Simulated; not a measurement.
Isolated molecules relaxed with PBE0-D4/def2-TZVP; ΔE leaves out vibrations. CCSD(T)/CBS is the MP2 limit (def2-TZVPP, def2-QZVPP) plus CCSD(T) − MP2 in def2-TZVPP, frozen cores. DFT in def2-TZVPP. B3LYP here is the variant with VWN-RPA as its local correlation; programs differ in this. def2 core potentials past Kr. For Br, In outer-core shells are correlated without core-valence functions, which leaves a few kJ/mol of doubt a bond. Scalar relativity is left out up to krypton. Each species was taken in one conformer, which may not be the lowest.

Reaction (ligand exchange at the In–O bond): `CC[O][In]([CH3])[Cl]` + HBr → `[CH3][In]([Cl])[Br]` + `CCO`

`CC[O][In]([CH3])[Cl]`:

Z-matrix (Å, degrees):
```
C
C 1 1.513
H 1 1.094 2 110.9
H 1 1.095 2 110.7 3 -119.4
H 1 1.092 2 110.5 3 120.3
O 2 1.409 1 112.2 3 -175.7
H 2 1.097 1 109.7 3 -57.0
H 2 1.099 1 109.4 3 59.9
In 6 1.972 2 122.9 1 -79.9
C 9 2.121 6 126.7 2 174.6
Cl 9 2.345 6 110.0 2 -7.2
H 10 1.089 9 109.9 6 -2.6
H 10 1.090 9 108.9 6 118.0
H 10 1.090 9 109.0 6 -123.2
```

HBr:

Cartesian coordinates in Å:
```
Br -0.268 0.647 0.120
H 0.268 -0.647 -0.120
```

`[CH3][In]([Cl])[Br]`:

Cartesian coordinates in Å:
```
C -0.118 -0.232 1.113
In 0.086 0.212 -0.958
Cl -1.718 0.723 -2.333
Br 2.217 0.240 -2.191
H 0.816 -0.008 1.624
H -0.934 0.359 1.527
H -0.349 -1.293 1.218
```

`CCO`:

Z-matrix (Å, degrees):
```
C
C 1 1.513
H 1 1.092 2 110.6
H 1 1.093 2 110.8 3 120.4
H 1 1.095 2 111.1 3 -120.1
O 2 1.413 1 112.9 3 56.8
H 2 1.099 1 110.2 3 -178.8
H 2 1.093 1 110.3 3 -60.9
H 6 0.961 2 108.2 1 58.8
```

| level | ΔE (kcal/mol) | difference from CCSD(T)/CBS |
| --- | --- | --- |
| PBE-D4 | -23.8 | 0.2 |
| PBE0-D4 | -26.5 | -2.5 |
| B3LYP-D4 | -24.5 | -0.5 |
| B2PLYP | -25.0 | -1.0 |
| PBE | -24.9 | -0.9 |
| PBE0 | -27.5 | -3.5 |
| B3LYP | -26.2 | -2.2 |
| MP2/def2-TZVPP | -24.0 | 0.0 |
| SCS-MP2/def2-TZVPP | -24.1 | -0.1 |
| CCSD(T)/def2-TZVPP | -23.6 | 0.4 |
| HF/def2-QZVPP | -31.4 | -7.4 |
| MP2/def2-QZVPP | -24.1 | -0.1 |
| SCS-MP2/def2-QZVPP | -24.2 | -0.2 |
| HF/CBS(def2) | -31.4 | -7.4 |
| MP2/CBS(def2) | -24.4 | -0.4 |
| CCSD/CBS(def2) | -25.2 | -1.2 |
| CCSD(T)/CBS | -24.0 | 0 |

Largest T1 diagnostic among the species: 0.014.

From PBE to PBE0 (25 % exact exchange), in def2-TZVPP and without D4, ΔE moves by −2.6 kcal/mol. In def2-TZVPP, CCSD(T) changes the Hartree–Fock value by +8.2 kcal/mol (the triples alone add +1.2 kcal/mol) and MP2 changes it by +7.7 kcal/mol. The D4 term adds +1.7 kcal/mol with B3LYP and +1.0 kcal/mol with PBE0; it sums over pairs of atoms, weighted by their polarisabilities, and B3LYP, whose exchange is more repulsive, gets the larger term.

CCSD(T)/CBS has its own doubt, a few kJ/mol and more with outer-core shells, so smaller differences from it don't rank the levels.

Wall-clock times of runs on species here (2 to 14 atoms): PBE0-D4/def2-TZVPP single point (4 runs), 0.5 to 13 s each on 2 to 4 threads, plus one NVIDIA H100 GPU for one of the runs; PBE-D4/def2-TZVPP single point (4 runs), 0.55 to 7.5 s each on 2 to 4 threads, plus one NVIDIA H100 GPU for one of the runs; CCSD(T)/def2-QZVPP single point, 6.5 s on 2 threads; MP2/def2-QZVPP single point (3 runs), 4.1 to 28 s each on 2 to 4 threads, plus one NVIDIA H100 GPU for one of the runs; PBE0-D4/def2-TZVP relaxation (4 runs), 2.5 to 99 s each on 2 to 4 threads, plus one NVIDIA H100 GPU for one of the runs; PBE0-D4/def2-TZVP vibrational analysis (3 runs), 3.5 s to 3.6 min each on 2 to 4 threads. The processor was AMD EPYC 7R13 (where recorded). Some hosts and some GPUs were shared, so the times are rough. The program was a development build.
